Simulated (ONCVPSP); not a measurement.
Before and after: ONCV potential for U (Z = 92)

uranium (U), optimised norm-conserving Vanderbilt (ONCV), made with ONCVPSP 4.0.1 (revPBE, scalar-relativistic). Core [Xe] 4f14 5d10, reference 5f2 6s2 6p6 6d2 7s2. Waves: 6s+7s: rc 2.15 bohr, ncon 4, nbas 8, qcut 5.8 1/bohr, 2 projectors; 6p: rc 1.95 bohr, ncon 3, nbas 7, qcut 5.1 1/bohr, 2 projectors, debl 3.3 Ha; 6d: rc 3.95 bohr, ncon 4, nbas 9, qcut 3.6 1/bohr, 1 projector; 5f: rc 1.85 bohr, ncon 3, nbas 8, qcut 10.2 1/bohr, local. Local part: the f channel. Core correction: Teter function, fcfact 4.5, rcfact 1.

All-electron outer shells of the reference configuration (revPBE, scalar-relativistic, ld1.x):

| shell | level (eV) | outermost node (bohr) | outermost maximum (bohr) |
| --- | --- | --- | --- |
| 5d | -103.23 | 0.43 | 0.79 |
| 6s | -50.59 | 0.78 | 1.34 |
| 6p | -25.27 | 0.88 | 1.59 |
| 5f | -6.31 | 0.44 | 1.04 |
| 7s | -4.54 | 1.73 | 3.37 |
| 6d | -3.06 | 1.07 | 2.29 |

Change: core correction Teter function, fcfact 4.5, rcfact 1.7.

Cutoffs: the cutoffs (Ha) at which the residual kinetic energy of the hardest occupied pseudo-wave falls to 1 and 0.1 mHa per electron; they do not see the model core or the augmentation charge, which bear on the density cutoff. Errors are all-electron minus pseudo energies relative to the spin-unpolarised reference configuration.

**Question.** Predict the effect on cutoff, ghosts and configuration errors.

**Answer.** The potential gets neither clearly harder nor softer (36 Ha and 41 Ha → 36 Ha and 41 Ha); both files keep a bound ghost (s); of the 4 tests that both files solve, the error grows in 4 and shrinks in 0 by more than 15 % and 0.3 meV (median size 85.2 → 134.6 meV). A model core, the more so a compact one, raises the density cutoff, which this test does not measure.

```csv
quantity,base,changed
"cutoff, loose",36 Ha,36 Ha
"cutoff, tight",41 Ha,41 Ha
bound ghosts,s,s
GHOST(+) flags under 300 eV,"d at 16.1 eV, p at 72.6 eV","d at 16.1 eV, p at 72.6 eV"
"error for 5f3 6s2 6p6 6d1 7s2, meV [ΔE -2.17 eV]",-101,-131
"error for 5f3 6s2 6p6 6d1 7s1, meV [ΔE 4.46 eV]",-91,-127
"error for 5f3 6s2 6p6 6d1 7s0, meV [ΔE 16.37 eV]",-80,-152
"error for 5f3 6s2 6p6 6d1 7s0 7p1, meV [ΔE 8.41 eV]",-78,-138
s: phases at 2.18 bohr within 0.05 rad from the reference energy up to (Ha; the scan ends near 5),to the end of the scan,to the end of the scan
p: phases at 1.98 bohr within 0.05 rad from the reference energy up to (Ha; the scan ends near 5),3.7,3.7
d: phases at 4.02 bohr within 0.05 rad from the reference energy up to (Ha; the scan ends near 5),0.3,0.3
f: phases at 1.88 bohr within 0.05 rad from the reference energy up to (Ha; the scan ends near 5),1.1,1.1
"rms error of d²Exc/dni dnj with the model core, mHa",4.16,2.66
```

 A true bound ghost makes a file unfit for plane-wave use even where its test errors are small: the radial tests pick states by their node count and pass the ghost by.

The phases are scanned on a grid, which can step over a narrow ghost, so a range of agreement may be shorter than given.

Run times: of two timed runs behind this, the shorter took 5.2 s of wall time and the longer 5.3 s, on one thread (processor not recorded).
